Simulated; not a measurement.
The numbers below are computed, except where a source is named.
All-electron atom: At0.5- in [Hg] 6p(up 2.75, down 2.75) (fractional occupations, a model configuration). Level of theory: scalar-relativistic Kohn-Sham, PBE, spin-polarised, spherical densities, point nucleus (a radial shooting solver on a logarithmic mesh with Libxc functionals).

X-ray form factor f0, the Fourier transform of the density (f0(0) = 85.5):

| sin(theta)/lambda (1/angstrom) | f0 (electrons) |
|---|---|
| 0.05 | 84.018 |
| 0.1 | 80.355 |
| 0.15 | 75.902 |
| 0.2 | 71.514 |
| 0.25 | 67.450 |
| 0.3 | 63.706 |
| 0.4 | 56.959 |
| 0.5 | 51.050 |
| 0.6 | 45.961 |
| 0.8 | 37.927 |
| 1 | 31.817 |
| 1.25 | 25.775 |
| 1.5 | 21.202 |
| 2 | 15.840 |

The run behind this needed 0.47 s of wall time on one thread (processor not recorded).
